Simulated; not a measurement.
Reactions of C₂H₆BClO (`COCBCl`).

Isolated molecules relaxed with PBE0-D4/def2-TZVP; ΔE leaves out vibrations. CCSD(T)/CBS adds triple-zeta CCSD(T) − MP2 to the extrapolated MP2 energy (def2 sets, frozen cores). This one scheme is used for every species. Functionals use def2-TZVPP. Triplets are unrestricted, without spin–orbit coupling. For Br, Ge, Mg outer-core shells are correlated without core-valence functions, which leaves a few kJ/mol of doubt a bond. Scalar relativity is left out up to krypton. One conformer a species, not always the lowest.

| reaction | CCSD(T)/CBS(def2) (kJ/mol) |
| --- | --- |
| `COCBCl` + `CCS` → `CCSBCl` + `COC` | -97 |
| `COCBCl` + H₂ → `BCOC` + HCl | 76 |
| `COCBCl` + `CC[SiH3]` → `CC([SiH3])BCl` + `COC` | -24 |
| `COCBCl` → `[CH2]` (triplet) + `OCBCl` | ? |
| `COCBCl` + HBr → `ClBBr` + `COC` | -82 |
| `COCBCl` + `[OH][GeH3]` → `ClBC[O][GeH3]` + CH₃OH | ? |
| `COCBCl` + `BC` → `CBCOC` + `BCl` | -10 |
| `COCBCl` + `[SH][Mg][Cl]` → `C[S][Mg][Cl]` + `OCBCl` | -18 |
| `COCBCl` → `COBCl` + `[CH2]` (triplet) | ? |
| `COCBCl` + H–F → `COCBF` + HCl | -42 |

(1) Fill in the missing values. (Best estimate.)

Largest T1 diagnostic: 0.012, for `COBCl`.

Results:

(1) The calculation gave: `COCBCl` → `[CH2]` (triplet) + `OCBCl`: +386.1 kJ/mol; `COCBCl` + `[OH][GeH3]` → `ClBC[O][GeH3]` + CH₃OH: +13.4 kJ/mol; `COCBCl` → `COBCl` + `[CH2]` (triplet): +248.0 kJ/mol.

Wall-clock times of runs on species here (2 to 14 atoms): PBE0-D4/def2-TZVPP single point (24 runs), 0.05 to 5.5 s each; PBE0-D4/def2-TZVP vibrational analysis (20 runs), 0.15 s to 2.8 min each. They ran on 2 to 4 threads of various AMD EPYC, Arm Neoverse and Intel Xeon processors (where recorded). Some hosts were shared, so the times are rough. The program was a development build.
